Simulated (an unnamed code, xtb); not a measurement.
# Ranking isomers of C4H8BBr

5 gas-phase structures of C4H8BBr, from a drawn sample of its isomers (lower ones may exist). Each was relaxed with GFN2-xTB:

A. `B[C@H]1C[C@H](Br)C1`, a singlet
B. a singlet given by its coordinates
C. `B[C@H]1C[C@@H](Br)C1`, a singlet
D. a singlet given by its coordinates
E. `B[C@@H]1CC[C@H]1Br`, a singlet

D (Å):

```yaml
atoms:
  - { symbol: C, position_ang: [0.4715, 0.5254, -0.1488] }
  - { symbol: C, position_ang: [-1.0389, 0.4137, -0.2047] }
  - { symbol: C, position_ang: [-0.8554, -0.5999, -1.3489] }
  - { symbol: C, position_ang: [0.6020, -0.1302, -1.5089] }
  - { symbol: B, position_ang: [1.4362, 0.5004, 1.0744] }
  - { symbol: Br, position_ang: [1.2384, 2.4048, 0.0417] }
  - { symbol: H, position_ang: [0.9872, 0.6198, 2.1523] }
  - { symbol: H, position_ang: [2.5312, 0.1048, 0.9246] }
  - { symbol: H, position_ang: [-1.5147, 0.0571, 0.7083] }
  - { symbol: H, position_ang: [-1.5428, 1.3205, -0.5365] }
  - { symbol: H, position_ang: [-0.9255, -1.6302, -1.0071] }
  - { symbol: H, position_ang: [-1.4984, -0.4625, -2.2153] }
  - { symbol: H, position_ang: [1.3702, -0.8989, -1.5850] }
  - { symbol: H, position_ang: [0.7194, 0.5713, -2.3336] }
```

Close contacts (Å): C1–C2 1.52, C1–C4 1.52, C1–B5 1.56, C1–Br6 2.04, C2–C3 1.54, C3–C4 1.54, B5–Br6 2.18, C2–H9 1.09, C2–H10 1.09, C3–H11 1.09, C3–H12 1.09, C4–H13 1.09, C4–H14 1.09, B5–H7 1.17, B5–H8 1.17.

B (Å):

```tsv
atom	x (Å)	y (Å)	z (Å)
C	0.4747	0.6568	0.2136
C	-1.0426	0.6576	-0.0767
C	-0.7531	0.2991	-1.5446
C	0.7326	0.5222	-1.2855
B	1.1391	-0.6852	0.7794
Br	1.8752	-1.0787	-1.5656
H	2.1946	-0.6208	1.2806
H	0.4740	-1.6360	0.9310
H	0.8442	1.5819	0.6583
H	-1.6231	-0.0771	0.4767
H	-1.5054	1.6360	0.0393
H	-1.1835	0.9620	-2.2944
H	-1.0079	-0.7271	-1.8012
H	1.2170	1.3338	-1.8245
```

Close contacts (Å): C1–C2 1.54, C1–C4 1.53, C1–B5 1.60, C2–C3 1.54, C3–C4 1.52, C4–Br6 1.99, B5–Br6 2.49, C1–H9 1.09, C2–H10 1.09, C2–H11 1.09, C3–H12 1.09, C3–H13 1.09, C4–H14 1.09, B5–H7 1.17, B5–H8 1.17.

Q: Make a reasoned guess at their ranking by r2SCAN-D4/def2-SVP single-point energy.

A: Calculated order at r2SCAN-D4/def2-SVP: D (0.0), E (29.0), C (30.3), B (33.5), A (33.5) kJ/mol. Less than 1 kcal/mol parts E and C; C and B; B and A, so the order within those pairs means little.

Energies above the lowest of each column, in kJ/mol; the last columns are at B3LYP/def2-SVP geometries:

```tsv
structure	GFN2-xTB	HF/STO-3G	r2SCAN-D4/def2-SVP	B3LYP/def2-SVP	CCSD(T)/def2-SVP + ΔMP2/def2-TZVPP
D	0.0	0.0	0.0	0.0	0.0
E	27.1	18.8	29.0	22.9	27.0
C	29.4	20.6	30.3	23.6	28.4
B	26.3	17.5	33.5	25.9	26.2
A	31.2	23.7	33.5	26.2	31.7
```

Every level run on D puts it lowest or level with the lowest. CCSD(T)/def2-SVP + ΔMP2/def2-TZVPP orders those it was run on as D (0.0), B (26.2), E (27.0), C (28.4), A (31.7) kJ/mol. Less than 1 kcal/mol parts B and E; E and C; C and A, so the order within those pairs means little. Some further structures that were screened fall inside this span and aren't listed. Flexible structures stand in one conformer each, not always the lowest. ΔMP2 is the change of the MP2 energy from the smaller to the larger basis.

Over these structures GFN2-xTB departs from r2SCAN-D4/def2-SVP by 1.9 kJ/mol on average once a common shift is removed. The r2SCAN-D4/def2-SVP energy: about 5.7 s on a shared host (unnamed code).

Hardware used for the timed runs behind this: 2 threads of Intel Xeon at 2.5 GHz (Skylake/Cascade Lake). The machines were shared, and the unnamed code was a development build.
